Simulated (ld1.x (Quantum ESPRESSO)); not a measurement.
Scattering properties, TM potential for Ra (Z = 88)

```json
{
 "Element": "Ra",
 "Generator": "ld1.x (Quantum ESPRESSO) 7.5",
 "Type": "norm-conserving Troullier–Martins (Kleinman–Bylander form)",
 "Functional": "PBE",
 "Relativity": "scalar-relativistic",
 "Frozen core": "[Rn]",
 "Valence charge": "2",
 "Reference configuration": "6d0 7s2 7p0",
 "Partial waves": "7s (bound): rc 4.20 bohr; 7p (bound, empty): rc 4.15 bohr; 6d (bound, empty): rc 3.80 bohr",
 "Local potential": "all-electron potential smoothed inside 4.00 bohr (lloc = -2)",
 "Core correction": "Bessel-smoothed model core inside 3.80 bohr"
}
```

The phase is arctan(r·u′/u) with u = r·R(r), unwrapped; energies in Ry, scanned from -2 to 5 Ry. A pole is an energy at which the radial function vanishes at the test radius. The pseudo phase is shifted by a multiple of π to meet the all-electron one at the reference energy, and phase errors are pseudo minus all-electron; the curves can meet again beyond the range given. Levels narrower than the energy grid can be missing from the lists of poles.

For each channel, where are the poles, and over which energies does the pseudopotential scatter like the atom?

| channel | radius (bohr) | reference energy (Ry) | poles, all-electron | poles, pseudo | unbroken range about the reference energy with phases within 0.05 rad | phase error 1 Ry above the reference energy (rad) |
| --- | --- | --- | --- | --- | --- | --- |
| s | 4.56 | -0.24 | 0.44, 3.53 | 0.35, 1.05, 3.52 | below 0.4 | -1.704 |
| p | 4.56 | -0.07 | -1.19, 1.20, 4.58 | 0.50, 2.48 | -1.0 to 0.1 | -1.760 |
| d | 4.56 | -0.10 | 0.21, 2.51 | 0.21, 2.71 | below 0.9 | +0.060 |

Phases in the s channel:

| E (Ry) | all-electron | pseudo |
| --- | --- | --- |
| -2.00 | 1.395 | 1.393 |
| -1.52 | 1.358 | 1.356 |
| -1.04 | 1.283 | 1.280 |
| -0.56 | 1.002 | 0.997 |
| -0.08 | -1.140 | -1.145 |
| 0.40 | -1.557 | -1.597 |
| 0.88 | -1.691 | -4.566 |
| 1.36 | -1.887 | -4.826 |
| 1.84 | -3.384 | -5.107 |
| 2.32 | -4.477 | -7.326 |
| 2.80 | -4.624 | -7.728 |
| 3.28 | -4.688 | -7.823 |
| 3.76 | -4.732 | -7.883 |
| 4.24 | -4.776 | -7.955 |
| 4.72 | -4.839 | -8.173 |

Cost: the run behind this took 1.6 s on one thread (processor not recorded).
